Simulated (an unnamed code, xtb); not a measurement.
Molecule: SbH3, charge 0, multiplicity 3. This is an excited triplet state, planar and T-shaped; the ground state of stibine is the pyramidal singlet. 
Geometry from a B3LYP-D3(BJ)/def2-TZVP (unnamed code) optimisation:
```xyz
4

Sb     0.0100    -0.0285     0.0045
H     -1.7324    -0.6716    -0.0272
H     -0.5463     1.5638    -0.2486
H      1.7702     0.5633     0.0444
```
Charge 0, spin multiplicity 3.

Harmonic wavenumbers from GFN2-xTB (xtb, at its own minimum), cm⁻¹: 437, 554, 554, 791, 1077, 1589.

**Question.** Give the harmonic wavenumbers at B3LYP-D3(BJ)/def2-TZVP (unnamed code, finite differences of forces, unscaled).

**Answer.** 546, 657, 824, 939, 1453, 1972 cm⁻¹. Zero-point energy 9.1 kcal/mol.

**Question.** From these and the geometry, give the ideal-gas thermochemistry at 298.15 K and 1 atm (rigid rotor, harmonic oscillator).

**Answer.** Point group C2v, rotational symmetry number 2. Rotational constants 173.6, 72.67, 51.22 GHz. S(trans) 40.38, S(rot) 15.48, S(vib) 1.24, S(elec, spin only) 2.18, S 59.3 cal/(mol K). H(298) - H(0) 2.65 kcal/mol; G - E(el) -5.9 kcal/mol.
